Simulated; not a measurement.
These are the eigenvalues of the occupied orbitals of an atom or ion with whole-number occupations (eV). Method: Dirac Kohn-Sham, BLYP, spin-unpolarised, spherical densities, finite nucleus; Fermi nuclear charge, rms radius of each element as measured or else 0.836 A^(1/3) + 0.57 fm; computed with a radial shooting solver on a logarithmic mesh with Libxc functionals.

| orbital | eigenvalue |
|---|---|
| 1s1/2 | -142158.8 |
| 2s1/2 | -27439.18 |
| 2p1/2 | -26580.39 |
| 2p3/2 | -20732.88 |
| 3s1/2 | -7112.155 |
| 3p1/2 | -6709.475 |
| 3p3/2 | -5333.011 |
| 3d3/2 | -4697.556 |
| 3d5/2 | -4433.043 |
| 4s1/2 | -1902.770 |
| 4p1/2 | -1714.574 |
| 4p3/2 | -1340.928 |
| 4d3/2 | -1043.280 |
| 4d5/2 | -976.9430 |
| 4f5/2 | -584.6467 |
| 4f7/2 | -566.2224 |
| 5s1/2 | -444.4526 |
| 5p1/2 | -366.4903 |
| 5p3/2 | -269.6336 |
| 5d3/2 | -155.4076 |
| 5d5/2 | -141.0938 |
| 6s1/2 | -70.5679 |
| 6p1/2 | -47.4489 |
| 6p3/2 | -32.7484 |
| 5f5/2 | -16.9649 |
| 5f7/2 | -14.9971 |
| 6f5/2 | -2.3474 |
| 6f7/2 | -2.3412 |

Which element is it, and in what charge state? The configuration may be excited. Open shells, if any, are shared by 2j + 1.

Answer. Z = 100, fermium, charge +1: Fm+ in [Rn] 5f12 6f1. The list shows which subshells hold electrons but not how many an open one holds; the 1s level, -5224.2 hartree, gives Z - s = 102.2 by -(Z - s)^2/2, which with screening and relativity narrows Z to a few neighbours, and the depths of the outer levels then fix element, charge and occupations together.

Cost: the run behind this took 0.28 s on one thread (processor not recorded).
